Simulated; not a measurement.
Reactions of CH$_{5}$FGeOSi (`F[Si]1([GeH3])CO1`).

Calculated with an electronic-structure code (gas phase, PBE0-D4/def2-TZVP geometries, no zero-point term in ΔE). CCSD(T)/CBS is the MP2 limit (def2-TZVPP, def2-QZVPP) plus CCSD(T) − MP2 in def2-TZVPP, frozen cores. DFT in def2-TZVPP. For Ge, Se outer-core shells are correlated without core-valence functions, which leaves a few kJ/mol of doubt a bond. Scalar relativity is left out up to krypton. Each species was taken in one conformer, which may not be the lowest.

```json
{"reaction": "`F[Si]1([GeH3])CO1` + `COC(C)(F)F` → `CO[Si]1(F)CO1` + `C[C](F)(F)[GeH3]`", "ωB97X-V (eV)": "-0.62", "PBE0-D4 (eV)": "-0.52", "CCSD(T)/CBS(def2) (eV)": "-0.71"}
{"reaction": "`F[Si]1([GeH3])CO1` + `CBO` → `O[Si]1(F)CO1` + `C[BH][GeH3]`", "ωB97X-V (eV)": "0.68", "PBE0-D4 (eV)": "0.75", "CCSD(T)/CBS(def2) (eV)": "0.63"}
{"reaction": "`F[Si]1([GeH3])CO1` + `NCS` → `SC[NH][GeH3]` + `F[SiH]1CO1`", "ωB97X-V (eV)": "0.07", "PBE0-D4 (eV)": "0.17", "CCSD(T)/CBS(def2) (eV)": "0.06"}
{"reaction": "`F[Si]1([GeH3])CO1` + H₂Se → `[GeH3][SeH]` + `F[SiH]1CO1`", "ωB97X-V (eV)": "-0.39", "PBE0-D4 (eV)": "-0.34", "CCSD(T)/CBS(def2) (eV)": "-0.39"}
{"reaction": "`F[Si]1([GeH3])CO1` + `NBS` → `NB[S][GeH3]` + `F[SiH]1CO1`", "ωB97X-V (eV)": "-0.27", "PBE0-D4 (eV)": "-0.22", "CCSD(T)/CBS(def2) (eV)": "-0.28"}
{"reaction": "`F[Si]1([GeH3])CO1` + `CN[SiH2]O` → `C[N]([GeH3])[SiH2]O` + `F[SiH]1CO1`", "ωB97X-V (eV)": "0.11", "PBE0-D4 (eV)": "0.23", "CCSD(T)/CBS(def2) (eV)": "0.08"}
{"reaction": "`F[Si]1([GeH3])CO1` + `BNC=C` → `B[N]([GeH3])C=C` + `F[SiH]1CO1`", "ωB97X-V (eV)": "0.23", "PBE0-D4 (eV)": "0.36", "CCSD(T)/CBS(def2) (eV)": "0.17"}
```

Largest T1 diagnostic: 0.013, for `F[Si]1([GeH3])CO1`.

Wall times of runs on species here (3 to 14 atoms): PBE0-D4/def2-TZVPP single point (18 runs), 0.56 to 9 s each on 2 to 4 threads, plus one NVIDIA H100 GPU for 2 of the runs; PBE0-D4/def2-TZVP vibrational analysis (11 runs), 4.5 s to 2.4 min each on 2 to 4 threads. They ran on various AMD EPYC, Arm Neoverse and Intel Xeon processors (where recorded). Some hosts and some GPUs were shared, and the program was a development build.
